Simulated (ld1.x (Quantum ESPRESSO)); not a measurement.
## Building the RRKJ potential for Os (PBE, scalar-relativistic).

Os (Z = 76), norm-conserving RRKJ (Kleinman–Bylander form), made with ld1.x (Quantum ESPRESSO) 7.5 (PBE, scalar-relativistic). Core [Xe] 4f14, reference 5d6 6s0 6p0 (charge +2). Waves: 6s (bound, empty): rc 2.45 bohr; 5d (bound): rc 2.30 bohr; 6p (bound, empty): rc 2.80 bohr. Local part: the p channel. Core correction: none.

All-electron outer shells of the reference configuration (PBE, scalar-relativistic, ld1.x):

| shell | level (eV) | outermost node (bohr) | outermost maximum (bohr) |
| --- | --- | --- | --- |
| 5p | -68.03 | 0.55 | 1.03 |
| 5d | -22.92 | 0.60 | 1.34 |
| 6s | -20.80 | 1.20 | 2.33 |
| 6p | -13.74 | 1.41 | 2.91 |

**Question.** Is a potential produced?

**Answer.** No. ld1.x (Quantum ESPRESSO) 7.5 stopped with "compute_chi: n is too large": the Bessel-function wave could not be built (negative determinant in compute_phi), and the routine for χ then failed on it.

Time and hardware: the calculation behind this lasted 0.14 s of wall time on one thread (processor not recorded).
